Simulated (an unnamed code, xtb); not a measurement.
## C4H2Te: 7 structures ranked

7 gas-phase structures of C4H2Te, found in a search over its isomers (lower ones may exist). Each was relaxed with GFN2-xTB:

A. `C#C[Te]C#C`, a singlet
B. `C#CC#C[TeH]`, a singlet
C. a singlet given by its coordinates
D. `C#CC1=C[Te]1`, a singlet
E. `C#CC=C=[Te]`, a singlet
F. a triplet given by its coordinates
G. `C=C=C=C=[Te]`, a singlet

C (Å):

```xyz
7

C    -0.0146   -1.5096    2.0717
C    -1.0507   -0.8497    2.4048
C    -2.2441   -0.1728    2.1341
C    -2.3782   -0.2673    0.7970
Te   -0.7041   -1.3652    0.0548
H    -2.8861    0.3034    2.8508
H    -3.1669    0.1223    0.1830
```

Close contacts (Å): C1–C2 1.27, C1–Te5 2.14, C2–C3 1.40, C2–Te5 2.43, C3–C4 1.35, C4–Te5 2.14, C3–H6 1.07, C4–H7 1.07.

F (Å):

```xyz
7

C    -3.0548   -2.2188    2.2819
C    -2.4398   -1.2305    1.8988
C    -1.8995   -0.0777    1.5554
C    -1.0739    0.7863    1.0696
Te    0.7438    0.1837    0.0978
H    -3.5136   -3.1152    2.5720
H    -1.2240    1.8499    1.1097
```

Close contacts (Å): C1–C2 1.23, C2–C3 1.32, C3–C4 1.29, C4–Te5 2.15, C1–H6 1.05, C4–H7 1.07.

Problem. Which do you expect lowest at r2SCAN-D4/def2-SVP, and how would the others follow?

Solution. Calculated order at r2SCAN-D4/def2-SVP: G (0.0), E (60.3), B (83.2), D (97.3), C (114.9), F (117.3), A (161.2) kJ/mol. Less than 1 kcal/mol parts C and F, so the order within that pair means little.

Energies above the lowest of each column, in kJ/mol; the last columns are at PBE0-D3(BJ)/def2-SVP geometries and were run for some of them only (a dash: not run or not comparable):

```json
{"structure": "G", "GFN2-xTB": "0.0", "HF/STO-3G": "92.9", "r2SCAN-D4/def2-SVP": "0.0", "PBE0-D3(BJ)/def2-SVP": "0.0", "CCSD(T)/def2-SVP + ΔMP2/def2-TZVPP": "0.0"}
{"structure": "E", "GFN2-xTB": "30.5", "HF/STO-3G": "86.0", "r2SCAN-D4/def2-SVP": "60.3", "PBE0-D3(BJ)/def2-SVP": "43.7", "CCSD(T)/def2-SVP + ΔMP2/def2-TZVPP": "15.8"}
{"structure": "B", "GFN2-xTB": "8.0", "HF/STO-3G": "55.2", "r2SCAN-D4/def2-SVP": "83.2", "PBE0-D3(BJ)/def2-SVP": "62.2", "CCSD(T)/def2-SVP + ΔMP2/def2-TZVPP": "36.1"}
{"structure": "D", "GFN2-xTB": "50.9", "HF/STO-3G": "156.5", "r2SCAN-D4/def2-SVP": "97.3", "PBE0-D3(BJ)/def2-SVP": "–", "CCSD(T)/def2-SVP + ΔMP2/def2-TZVPP": "–"}
{"structure": "C", "GFN2-xTB": "96.5", "HF/STO-3G": "162.4", "r2SCAN-D4/def2-SVP": "114.9", "PBE0-D3(BJ)/def2-SVP": "–", "CCSD(T)/def2-SVP + ΔMP2/def2-TZVPP": "–"}
{"structure": "F", "GFN2-xTB": "–", "HF/STO-3G": "0.0", "r2SCAN-D4/def2-SVP": "117.3", "PBE0-D3(BJ)/def2-SVP": "–", "CCSD(T)/def2-SVP + ΔMP2/def2-TZVPP": "–"}
{"structure": "A", "GFN2-xTB": "77.8", "HF/STO-3G": "67.0", "r2SCAN-D4/def2-SVP": "161.2", "PBE0-D3(BJ)/def2-SVP": "–", "CCSD(T)/def2-SVP + ΔMP2/def2-TZVPP": "–"}
```

CCSD(T)/def2-SVP + ΔMP2/def2-TZVPP puts G lowest of those it was run on; HF/STO-3G picks F. Frequencies (PBE0-D3(BJ)/def2-SVP) were run for B, E, G alone. GFN2-xTB has no spin polarisation and isn't compared across spin states. Open shells are spin-unrestricted, some with notable spin contamination. Large T1 diagnostics make some coupled-cluster values less sure. Atoms past krypton carry core potentials in the def2 sets, without spin–orbit terms. ΔMP2 is the change of the MP2 energy from the smaller to the larger basis.

Over these structures GFN2-xTB departs from r2SCAN-D4/def2-SVP by 26.1 kJ/mol on average once a common shift is removed. The r2SCAN-D4/def2-SVP energy: about 2.2 s on a shared host (unnamed code).

Hardware for the timed runs behind this: one thread of Arm Neoverse V2. The machines were shared, and the unnamed code was a development build.
